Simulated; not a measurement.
Spin states of [ZnH]+ ([ZnH+]). Each multiplicity (1, 3) was relaxed separately from this start (or a copy with other small noise):

```xyz
2

Zn     0.5165     0.1211    -0.5275
H     -0.5165    -0.1211     0.5275
```

Charge 1. Energies are electronic, without zero-point terms. Only these multiplicities were tried. The multiplicity alone is fixed; the spatial state is the one that the search reached.

Results with r2SCANh/def2-TZVP (unrestricted):

| state | ΔE (kcal/mol) | <S²> | point group | bonding | Hessian |
|---|---|---|---|---|---|
| singlet | 0.0 | 0.00 | C∞v | same bonds | minimum |
| triplet | 53.4 | 2.00 | C∞v | complex of Zn + H (closest contact Zn···H 2.9 Å, total charge +1) | minimum |

- singlet: Bonds (Å): Zn1–H2 1.522.
- triplet: Shortest distance (Å): Zn1···H2 2.91.

triplet: Which piece holds the charge and spin is not read from the run.
